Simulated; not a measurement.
`CC[O][Ga]([F])[Cl]` + NH₃ → `[NH2][Ga]([F])[Cl]` + `CCO`  (ligand exchange at a Ga–O bond)

Program: an electronic-structure code. Geometries: PBE0-D4/def2-TZVP. ΔE: electronic, gas phase. CCSD(T)/CBS adds triple-zeta CCSD(T) − MP2 to the extrapolated MP2 energy (def2 sets, frozen cores). This one scheme is used for every species. Functionals use def2-TZVPP. B3LYP here is the variant with VWN-RPA as its local correlation; programs differ in this. For Ga outer-core shells are correlated without core-valence functions, which leaves a few kJ/mol of doubt a bond. Scalar relativity is left out up to krypton. One conformer a species, not always the lowest.

```json
{"level": "B3LYP-D4", "ΔE (kJ/mol)": "13.4"}
{"level": "ωB97M-V", "ΔE (kJ/mol)": "8.9"}
{"level": "CAM-B3LYP", "ΔE (kJ/mol)": "6.1"}
{"level": "HF/def2-TZVPP", "ΔE (kJ/mol)": "4.7"}
```

Q: What does CCSD(T)/CBS give? (Estimate.)

A: Computed: +9.2 kJ/mol. The listed levels differ from it by 4.2, -0.3, -3.1, -4.5 kJ/mol.

Largest T1 diagnostic among the species: 0.013.

From r2SCAN to r2SCAN0 (25 % exact exchange), in def2-TZVPP and without D4, ΔE moves by −4.6 kJ/mol. The D4 term adds +5.8 kJ/mol with B3LYP and +3.4 kJ/mol with PBE0; it sums over pairs of atoms, weighted by their polarisabilities, and B3LYP, whose exchange is more repulsive, gets the larger term. At CCSD(T), def2-SVP lies +7.6 kJ/mol from the extrapolated value and def2-TZVPP +4.3 kJ/mol.

CCSD(T)/CBS has its own doubt, a few kJ/mol and more with outer-core shells, so smaller differences from it don't rank the levels.

Wall times of runs on species here (4 to 11 atoms): CCSD(T)/def2-SVP single point (4 runs), 0.51 to 4.8 s each on 2 threads, plus one NVIDIA H100 GPU for one of the runs; PBE0-D4/def2-TZVP vibrational analysis (4 runs), 7.5 s to 2 min each on 2 threads, plus one NVIDIA H100 GPU for one of the runs. The processor was AMD EPYC 7R13 (where recorded). Some hosts and some GPUs were shared with other jobs. The program was a development build.
